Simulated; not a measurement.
C$_{2}$H$_{6}$BFSi, SMILES `B[C@@H]1C[Si@@H]1F`, charge 0, multiplicity 1.

Problem. Give a relaxed structure at PBE0-D4/def2-TZVP (the Gaussian-basis code of the program). (An estimate is asked.)

Solution. The calculation gave: 
```xyz
11

B    -0.024   -0.931   -1.323
C    -0.498   -0.589    0.058
C    -0.857    0.858    0.527
Si    0.894    0.478    0.746
F     2.005    1.144   -0.174
H     0.229   -2.067   -1.601
H     0.174   -0.066   -2.132
H    -0.760   -1.385    0.754
H    -1.146    1.526   -0.279
H    -1.515    0.920    1.387
H     1.497    0.113    2.037
```
This is one stationary point; other conformers may exist.

Wall time of a run on this molecule (11 atoms): PBE0-D4/def2-TZVP relaxation, 58 s. It ran on 4 threads of Arm Neoverse N1. The host was shared, and the program was a development build.
